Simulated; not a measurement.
Values are calculated unless marked as measured or tabulated.
Pd3+, 43 electrons, occupied as [Kr] 4d6 5p1 (not the ground configuration). Code: a radial shooting solver on a logarithmic mesh with Libxc functionals. Model: scalar-relativistic Kohn-Sham, PBEsol, spin-polarised, spherical densities, finite nucleus; open shells are filled with parallel spins first (spin-orbit coupling, left out, can overturn this in heavy ions); Fermi nuclear charge, rms radius 4.5318 fm.

X-ray form factor f0, the Fourier transform of the density (f0(0) = 43):

| sin(theta)/lambda (1/angstrom) | f0 (electrons) |
|---|---|
| 0.05 | 42.441 |
| 0.1 | 40.913 |
| 0.15 | 38.765 |
| 0.2 | 36.335 |
| 0.25 | 33.857 |
| 0.3 | 31.464 |
| 0.4 | 27.208 |
| 0.5 | 23.835 |
| 0.6 | 21.276 |
| 0.8 | 17.662 |
| 1 | 14.837 |
| 1.25 | 11.740 |
| 1.5 | 9.273 |
| 2 | 6.443 |

Run time: the run behind this took 0.14 s on one thread (processor not recorded).
